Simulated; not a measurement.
Correlation energies from several functionals, in hartree. Species: Ga+ [Ar] 3d10 4s2; Hg [Hg]; P [Ne] 3s2 3p3; Mo [Kr] 4d5 5s1; Cn [Rn] 5f14 6d10 7s2. Calculated with a radial shooting solver on a logarithmic mesh with Libxc functionals: non-relativistic Kohn-Sham, exchange-only LDA, spin-polarised, spherical densities, point nucleus. Every spin shell is full or empty, so the densities are truly spherical. Functionals are evaluated on that one density, not self-consistently.

PW92: Ga+ -2.7120; Hg -8.3188; P -1.1107; Mo -3.8107; Cn -12.201
VWN5: Ga+ -2.7247; Hg -8.3525; P -1.1164; Mo -3.8283; Cn -12.248
PZ: Ga+ -2.7081; Hg -8.3257; P -1.1059; Mo -3.8036; Cn -12.219
Chachiyo: Ga+ -2.6711; Hg -8.2271; P -1.0882; Mo -3.7550; Cn -12.082
AM05: Ga+ -2.4983; Hg -7.8373; P -1.0048; Mo -3.5382; Cn -11.578
TPSS: Ga+ -1.4332; Hg -4.8970; P -0.52743; Mo -2.0725; Cn -7.4112
SCAN: Ga+ -1.4496; Hg -4.9435; P -0.52276; Mo -2.0843; Cn -7.4754
B95: Ga+ -1.7196; Hg -6.0705; P -0.59862; Mo -2.5000; Cn -9.2830

Time and hardware: 5 timed runs behind this took 0.2 to 0.48 s of wall time each (median 0.29 s), on one thread of Intel Xeon Platinum 8259CL. The hosts were shared with other jobs.
